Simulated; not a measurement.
Someone proposes this structure and relaxes it. [SnH3]+ (intended: SMILES [SnH3+]), every atom displaced at random, sigma 0.10 A.

```xyz
4

Sn     0.1086     0.0207    -0.1832
H      0.6365    -0.4875     1.7354
H     -0.4559     1.6041    -0.3161
H     -0.2892    -1.1374    -1.2360
```
Charge +1, spin multiplicity 1.

Question: Where does a relaxation with frozen-core CCSD(T)/def2-TZVP with def2 ECPs, restricted take it?

Answer: After 5 energy evaluations the energy has fallen by 18.6 kcal/mol and the intended bonds are there. Against the start: Newly counted as bonds: Sn1–H2 (2.05 → 1.68 Å). The end point (D3h): minimum.

Final geometry:
```xyz
4

Sn     0.0000     0.0000     0.0000
H      0.6136    -0.4478     1.4985
H     -0.3953     1.6049    -0.3003
H     -0.2183    -1.1572    -1.1981
```

Frozen orbitals beyond the core potentials: 4. Bonds are judged by distance (1.2 times the sum of covalent radii, 1.32 for bridging hydrogen, 1.5 where pieces are held stiffly; atoms across a flat four-ring of two O, N, S or halogen bridges, and doubly bridged s-block atoms, are not joined).
